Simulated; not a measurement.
The mercury ion Hg2+, configuration [Kr] 4d10 4f14 5s1 5p6 5d10 6d1 (not the ground configuration).

All-electron calculation, Dirac Kohn-Sham, PBE, spin-unpolarised, spherical densities, finite nucleus; open shells fill j = l - 1/2 first; Fermi nuclear charge, rms radius 5.4648 fm. Program: a radial shooting solver on a logarithmic mesh with Libxc functionals.

Energy parts (eV):
total: -534740.41
kinetic: 616400.87
electron-nucleus: -1346295.17
Hartree: 205289.78
exchange-correlation: -10135.89

Orbitals (lengths in bohr, moments of r in powers of bohr; r(max) is where P^2 peaks; r(90%) holds 90 % of the orbital's charge):
orbital  occ.  eigenvalue (eV)  r(90%)   r(max)       <r^4>
1s1/2       2        -83029.56  0.0304  0.01022   3.998e-07
2s1/2       2        -14730.83   0.109  0.05937  0.00005791
2p1/2       2        -14139.38  0.0950  0.04362  0.00003430
2p3/2       4        -12191.71   0.107  0.05111  0.00005385
3s1/2       2        -3519.769   0.265   0.1670    0.002101
3p1/2       2        -3252.274   0.257   0.1558    0.001827
3p3/2       4        -2820.872   0.279   0.1709    0.002546
3d3/2       4        -2376.303   0.252   0.1330    0.001683
3d5/2       6        -2283.859   0.258   0.1372    0.001859
4s1/2       2        -798.8129   0.573   0.3763     0.04679
4p1/2       2        -683.9063   0.583   0.3742     0.04972
4p3/2       4        -579.7197   0.631   0.4053     0.06850
4d3/2       4        -391.4905   0.660   0.3976     0.08087
4d5/2       6        -372.0521   0.676   0.4071     0.08906
4f5/2       6        -129.7785   0.763   0.3642      0.1515
4f7/2       8        -125.5699   0.774   0.3687      0.1603
5s1/2       1        -147.9334    1.28   0.8265       1.175
5p1/2       2        -109.6691    1.39   0.8699       1.624
5p3/2       4         -90.9128    1.52   0.9473       2.349
5d3/2       4         -38.3918    2.03    1.117       7.330
5d5/2       6         -36.2387    2.10    1.150       8.391
6d3/2       1          -9.5498    6.35    3.953       688.0
6d5/2       0          -9.3808    6.46    4.039       736.6

The highest occupied level is 6d3/2 at -9.550 eV. The electron density at the nucleus is 2.322e+06 e/bohr^3. The density falls to 0.001 e/bohr^3 at r = 4.61 bohr.

The calculation behind this took 0.23 s on one thread (processor not recorded).
